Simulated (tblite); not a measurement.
Level: GFN2-xTB in tblite, geometry and Hessian alike; calculated harmonic values, unscaled, isolated species. The method is semi-empirical: single wavenumbers can be off by several per cent or more. One conformer each. Thermal functions are those of the rigid rotor and harmonic oscillator, without mixing of conformers.

**Question.** Order these by their zero-point energy, highest first (kcal/mol).
A. `C(CC(OC(F)(F)F)=C)=S` (C5H5F3OS)
B. `FI` (IF)
C. `C#CC1=PC=NC=C1` (C6H4NP)
D. `CP(n1cccc1)C(F)(F)F` (C6H7F3NP)
E. `CSCP(C)C` (C4H11PS)

**Answer.** E (87.0), D (76.1), A (58.4), C (49.1), B (0.7).

```json
{"SMILES": "CSCP(C)C", "atoms": "17", "mass (u)": "122.03", "symmetry number": "1", "modes under 300 cm⁻¹": "9", "ZPE (kcal/mol)": "87.0", "S translation (cal/(mol K))": "42.9", "S rotation": "29.9", "S vibration": "46.8", "S": "119.6", "Cp": "50.7"}
{"SMILES": "CP(n1cccc1)C(F)(F)F", "atoms": "18", "mass (u)": "181.03", "symmetry number": "1", "modes under 300 cm⁻¹": "9", "ZPE (kcal/mol)": "76.1", "S translation (cal/(mol K))": "44.1", "S rotation": "31.9", "S vibration": "59.1", "S": "135.1", "Cp": "61.8"}
{"SMILES": "C=C(CC=S)OC(F)(F)F", "atoms": "15", "mass (u)": "170.00", "symmetry number": "1", "modes under 300 cm⁻¹": "7", "ZPE (kcal/mol)": "58.4", "S translation (cal/(mol K))": "43.9", "S rotation": "32.2", "S vibration": "53.6", "S": "129.6", "Cp": "53.2"}
{"SMILES": "C#Cc1ccncp1", "atoms": "12", "mass (u)": "121.01", "symmetry number": "1", "modes under 300 cm⁻¹": "4", "ZPE (kcal/mol)": "49.1", "S translation (cal/(mol K))": "42.9", "S rotation": "30.0", "S vibration": "30.0", "S": "102.8", "Cp": "40.8"}
{"SMILES": "FI", "atoms": "2", "mass (u)": "145.90", "symmetry number": "1", "modes under 300 cm⁻¹": "0", "ZPE (kcal/mol)": "0.7", "S translation (cal/(mol K))": "43.4", "S rotation": "16.2", "S vibration": "1.5", "S": "61.2", "Cp": "8.7"}
```

Entropies and Cp are for 500 K and 1 bar.

Cost: 4 of the runs behind this (GFN2-xTB harmonic vibrations; inputs of 2 to 18 atoms) took 0.02 to 3.6 s of wall time each, on one thread of various Arm Neoverse and Intel Xeon processors. The hosts were shared with other jobs.
